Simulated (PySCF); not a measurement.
Positional isomers: pyridine boryl. Isolated molecules, 0 K electronic values unless said otherwise. One relaxed conformer stands for each flexible species; it need not be the lowest. Strings in code marks are SMILES.

The S1 excitation (TDA) from two functionals at the same geometries (B3LYP-D3(BJ)/def2-SVP), both in PySCF: PBE-D3(BJ)/def2-TZVP and B3LYP-D3(BJ)/def2-TZVP. B3LYP has the VWN-RPA correlation part, as in Gaussian. Excitations are Tamm–Dancoff values on a coarser integration grid. The basis has no diffuse functions, so Rydberg states are missing or too high.

```tsv
species	B3LYP-D3(BJ)/def2-TZVP (eV)
`Bc1ccccn1`	3.42
`Bc1cccnc1`	3.69
`Bc1ccncc1`	3.59
```

Task: What does PBE-D3(BJ)/def2-TZVP give for each?

Result: 
- `Bc1ccccn1`: 2.73
- `Bc1cccnc1`: 2.84
- `Bc1ccncc1`: 2.78
Over these rows, drawn at random from the members with no instability flagged (it was tested for open shells, ions and some series alone), PBE minus B3LYP-D3(BJ): mean -0.79 eV, from -0.85 eV to -0.69 eV.
